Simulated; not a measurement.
Relaxed structures of C2H4BN, closed shell (PBE0-D4/def2-TZVP; forces vanish, vibrations not checked; lower isomers may exist, and structures with a doubtful reference or unclear bonds are left out; Å). Computed with an electronic-structure code (basis: def2-TZVPP); correlated methods freeze the cores.

(1) Rank them by CCSD(T) energy, lowest first, and give each one's height above the lowest. Links in brackets join atoms within 1.22 times the sum of their covalent radii (1.1 for two metals). (To be estimated.)
A.
C₂H₄BN ([CH2][B][N][CH2])
```
8
angstrom
C 0.0068 1.4189 -0.4676
N 0.0015 0.2142 -0.1278
B -0.0038 -1.0496 0.2287
C -0.0091 -2.3970 0.6091
H -0.5950 2.1599 0.0633
H -0.6042 -2.7614 1.4385
H 0.6132 1.7684 -1.3061
H 0.5818 -3.1457 0.0943
```
B.
C₂H₄BN ([NH3][C]1[B][CH]1)
```
8
angstrom
C 0.3023 -0.2601 0.2756
N -0.1622 1.0178 -0.3178
B 1.2705 -1.0185 1.1438
C 0.0123 -1.5266 0.3046
H -0.9869 0.9297 -0.9152
H -0.3634 1.6735 0.4449
H 0.6092 1.4210 -0.8605
H -0.6608 -2.2985 -0.0476
```
C.
C₂H₄BN ([CH3][N]1[B][CH]1)
```
8
angstrom
C -0.1619 0.9520 -0.3049
N 0.3381 -0.2485 0.2997
B 1.3251 -1.0046 1.1804
C 0.0601 -1.4851 0.3324
H -1.0396 0.7510 -0.9214
H -0.4078 1.6587 0.4896
H 0.6356 1.3894 -0.9081
H -0.7495 -2.0130 -0.1677
```
D.
C₂H₄BN ([CH3][N]1[BH][C]1)
```
8
angstrom
C -0.1218 1.0600 -0.2702
N 0.2214 -0.2923 0.0858
B -0.0118 -1.6175 0.3851
C 1.3644 -0.9354 0.3398
H -0.6452 1.0606 -1.2274
H -0.7877 1.4756 0.4875
H 0.7923 1.6504 -0.3369
H -0.8578 -2.4313 0.5079
```

T1 diagnostic: at most 0.022. The restricted Hartree–Fock reference is unstable towards an unrestricted one at one or more of these structures.

Answers

(1) By the calculation: A (0.000 eV), D (1.534 eV), C (2.662 eV), B (4.537 eV). Heights count from the lowest.

For scale, one of the runs: CCSD(T)/def2-TZVPP, 180 basis functions, launched by `dft run in.yaml --threads 2 --pin off --events-out ev --progress --plain --max-ram 4352MiB`. Time: 67 s of wall clock on 2 CPU threads of an Intel Xeon; the host was shared. Peak host memory: 1.8 GiB.
